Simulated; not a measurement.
Consider the redistribution: `[CH3][GeH2][TeH]` + `C[CH2][AlH][CH3]` → `C[CH2][AlH][TeH]` + `[CH3][GeH2][CH3]`.

Gas-phase electronic energies from the program, PBE0-D4/def2-TZVP geometries. CBS: MP2 limit from def2 TZ/QZ plus the TZ coupled-cluster correction, frozen cores. Functionals use def2-TZVPP. B3LYP here is the variant with VWN-RPA as its local correlation; programs differ in this. Elements past krypton have def2 core potentials. For Ge, Te outer-core shells are correlated without core-valence functions, which leaves a few kJ/mol of doubt a bond. Scalar relativity is left out up to krypton. Each species was taken in one conformer, which may not be the lowest.

| level | ΔE (eV) |
| --- | --- |
| B3LYP-D4 | -0.46 |
| B2PLYP | -0.50 |
| PBE | -0.48 |
| HF/def2-TZVPP | -0.52 |
| CCSD/def2-TZVPP | -0.57 |
| HF/def2-QZVPP | -0.50 |
| SCS-MP2/def2-QZVPP | -0.54 |
| MP2/CBS(def2) | -0.55 |

(1) What does CCSD(T)/CBS give? (Best estimate.)

Largest T1 diagnostic among the species: 0.010.

Results:

(1) The program gave: -0.55 eV. The listed levels differ from it by 0.09, 0.05, 0.07, 0.03, -0.02, 0.05, 0.01, 0.00 eV.

In def2-TZVPP, CCSD(T) changes the Hartree–Fock value by −0.06 eV (the triples alone add −0.01 eV) and MP2 changes it by −0.06 eV.

CCSD(T)/CBS has its own doubt, a few kJ/mol and more with outer-core shells, so smaller differences from it don't rank the levels.

Wall-clock times of runs on species here (9 to 13 atoms): PBE0-D4/def2-TZVPP single point (4 runs), 2 to 5.5 s each; PBE0-D4/def2-TZVP vibrational analysis (3 runs), 1.9 to 4.2 min each. They ran on 2 to 4 threads of various Arm Neoverse and Intel Xeon processors (where recorded). Some hosts were shared with other jobs. The program was a development build.
